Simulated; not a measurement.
Reactions of C₂H₅NSe, SMILES `CN=C[SeH]`.

Calculated with an electronic-structure code (gas phase, PBE0-D4/def2-TZVP geometries, no zero-point term in ΔE). CCSD(T)/CBS is the MP2 limit (def2-TZVPP, def2-QZVPP) plus CCSD(T) − MP2 in def2-TZVPP, frozen cores. This one scheme is used for every species. Double bonds are as drawn, so ΔE can hold a change between cis and trans. Functionals use def2-TZVPP. B3LYP here is the variant with VWN-RPA as its local correlation; programs differ in this. Elements past krypton have def2 core potentials. For Ge, Hf, Se, Sn outer-core shells are correlated without core-valence functions, which leaves a few kJ/mol of doubt a bond. Scalar relativity is left out up to krypton. Each species was taken in one conformer, which may not be the lowest.

| reaction | CCSD(T)/CBS(def2) (eV) |
| --- | --- |
| `C/N=C/[SeH]` + H₂O → `C/N=C/O` + H₂Se | -0.11 |
| `C/N=C/[SeH]` + `C[BH][GeH3]` → `C[B]([GeH3])[SeH]` + `C=NC` | -1.33 |
| `C/N=C/[SeH]` + `CC(C)(O)F` → `CC(O)(F)[SeH]` + `C/C=N/C` | 0.16 |
| `C/N=C/[SeH]` + `[F][Hf]([SeH])([SeH])[SeH]` → `[SeH][Hf]([SeH])([SeH])[SeH]` + `C/N=C\F` | ? |
| `C/N=C/[SeH]` → `C[Se]C=N` | -0.19 |
| `C/N=C/[SeH]` + `CC=S` → `CC(=S)[SeH]` + `C=NC` | ? |
| `C/N=C/[SeH]` + `CO[Si](N)(F)F` → `CN[Si](F)(F)OC` + `N=C[SeH]` | 0.26 |
| `C/N=C/[SeH]` + `C[CH2][SnH2][F]` → `C/N=C\[Se]C` + `[CH3][SnH2][F]` | -0.21 |
| `C/N=C/[SeH]` + `ClC[SiH2]Cl` → `Cl[SiH2][SeH]` + `C/N=C\CCl` | -0.56 |
| `C/N=C/[SeH]` + H–F → `C/N=C\F` + H₂Se | ? |

(1) Fill in the missing values. (An estimate is asked.)

Largest T1 diagnostic: 0.016, for `CC=S`.

## Answers

(1) The program gave: `C/N=C/[SeH]` + `[F][Hf]([SeH])([SeH])[SeH]` → `[SeH][Hf]([SeH])([SeH])[SeH]` + `C/N=C\F`: +0.81 eV; `C/N=C/[SeH]` + `CC=S` → `CC(=S)[SeH]` + `C=NC`: -0.14 eV; `C/N=C/[SeH]` + H–F → `C/N=C\F` + H₂Se: +0.16 eV.

Wall times of runs on species here (2 to 12 atoms): CCSD(T)/def2-QZVPP single point (3 runs), 0.75 to 7.5 s each on 2 threads; PBE0-D4/def2-TZVP vibrational analysis (19 runs), 0.8 s to 4 min each on 2 to 4 threads, plus one NVIDIA H100 GPU for 2 of the runs. They ran on various AMD EPYC, Arm Neoverse and Intel Xeon processors (where recorded). Some hosts and some GPUs were shared, and the program was a development build.
